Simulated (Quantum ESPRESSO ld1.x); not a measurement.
The numbers below are computed, except where a source is named.
The mean radii <r> (bohr) of the occupied orbitals of an atom or ion are listed with their occupations. Level of theory: scalar-relativistic Kohn-Sham, LDA (Slater exchange, Perdew-Zunger correlation), spin-polarised, spherical densities, point nucleus (ld1.x of Quantum ESPRESSO 7.5).

orbital  occ.      <r>
1s down     1  0.01364
1s up       1  0.01364
2s up       1  0.05728
2s down     1  0.05728
2p up       3  0.05339
2p down     3  0.05339
3s up       1   0.1476
3s down     1   0.1475
3p up       3   0.1517
3p down     3   0.1517
3d up       5   0.1379
3d down     5   0.1378
4s up       1   0.3140
4s down     1   0.3141
4p up       3   0.3354
4p down     3   0.3356
4d up       5   0.3425
4d down     5   0.3428
4f up       7   0.3271
4f down     4   0.3276

Name the element and its charge. Open shells, if any, are filled with parallel spins first.

Answer. Z = 92, uranium, charge +35: U35+ in [Kr] 4d10 4f11. The 1s radius gives Z: for a bare nucleus <r> = (2 gamma + 1)/(2Z) with gamma = sqrt(1 - (Z/c)^2), 0.01349 bohr for Z = 92, and screening makes it slightly larger (0.01364 here). The occupations add up to 57, and the charge is Z minus that.

Time and hardware: the run behind this took 0.74 s (wall time) on one thread (processor not recorded).
